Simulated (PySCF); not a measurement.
Geometries of 2 isomers of C4H9BO, from PySCF, PBE0-D3(BJ)/def2-SVP geometry optimisation, gas phase. One conformer each, no zero-point energy, no frequencies.

Question: Which isomer lies lower at this level?
A.
```xyz
15
angstrom
C     -1.421   -1.621   -0.132
B     -0.560   -0.313    0.073
C     -1.230    1.044    0.551
C      0.959   -0.404   -0.191
C      1.785    0.651   -0.051
O      3.105    0.593   -0.276
H     -1.064   -2.405    0.560
H     -1.253   -2.036   -1.142
H     -2.503   -1.498    0.020
H     -2.323    0.976    0.656
H     -1.013    1.872   -0.145
H     -0.823    1.355    1.529
H      1.430   -1.343   -0.509
H      1.402    1.632    0.262
H      3.502    1.455   -0.121
```
B.
```xyz
15
angstrom
B     -0.003   -0.006    0.152
C     -0.010    0.008    1.713
O     -0.011    0.020    2.845
C      1.578    0.003   -0.271
H      1.597    0.006   -1.374
H      2.135   -0.888    0.061
H      2.126    0.898    0.065
C     -0.799    1.354   -0.291
H     -0.827    1.346   -1.394
H     -0.293    2.284    0.014
H     -1.842    1.399    0.059
C     -0.782   -1.380   -0.274
H     -1.831   -1.421    0.059
H     -0.278   -2.301    0.060
H     -0.791   -1.397   -1.377
```

Answer: B. That is B(CO)Me3, `CB(C)(C)<-[C-]#[O+]`, 5.7 kcal/mol below the other.

| SMILES | atoms numbered as above | E (Eh) | relative (kcal/mol) | relative (kJ/mol) | dipole (D) |
| --- | --- | --- | --- | --- | --- |
| CB(C)(C)<-[C-]#[O+] | – | -257.43252 | 0.0 | 0.0 | 1.12 |
| CB(C)/C=C/O | [CH3:1][B:2]([CH3:3])/[CH:4]=[CH:5]/[OH:6] | -257.42341 | 5.7 | 23.9 | 2.65 |

Of two timed runs behind this (PBE0-D3(BJ)/def2-SVP geometry optimisation; inputs of 15 atoms), the shorter needed 50 s of wall time and the longer 58 s, on one thread of Arm Neoverse V1 or Arm Neoverse V2. The hosts were shared with other jobs, which can slow a run.
